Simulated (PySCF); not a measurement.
Method: TPSSh-D3(BJ)/def2-TZVP // TPSS-D3(BJ)/def2-SVP (PySCF 2.14.0). Gas-phase values, no solvent. One relaxed conformer stands for a flexible species; it need not be the lowest. 

Reference species: [Mo(Cl)(NH2)5] (neutral, multiplicity 1).

```
Quantity                                                        Result
------------------------------------------------------------  --------
HOMO–LUMO gap                                                  2.83 eV
charge on the central atom (Mulliken)                           1.31 e
mean distance from the central atom to its bonded neighbours   2.061 Å
LUMO                                                          -3.00 eV
```

Changed species: [Mo(NH2)6] (6 of 6 Cl replaced by NH2; the reference has 5 of 6 Cl replaced by NH2).

Problem. Give the shifts of the HOMO–LUMO gap, charge on the central atom (Mulliken), mean distance from the central atom to its bonded neighbours and LUMO.

Solution. the HOMO–LUMO gap increases by 0.43 eV, to 3.26 eV; the charge on the central atom (Mulliken) increases by 0.27 e, to 1.58 e; the mean distance from the central atom to its bonded neighbours falls by 0.059 Å, to 2.002 Å; the LUMO rises by 0.83 eV, to -2.17 eV.
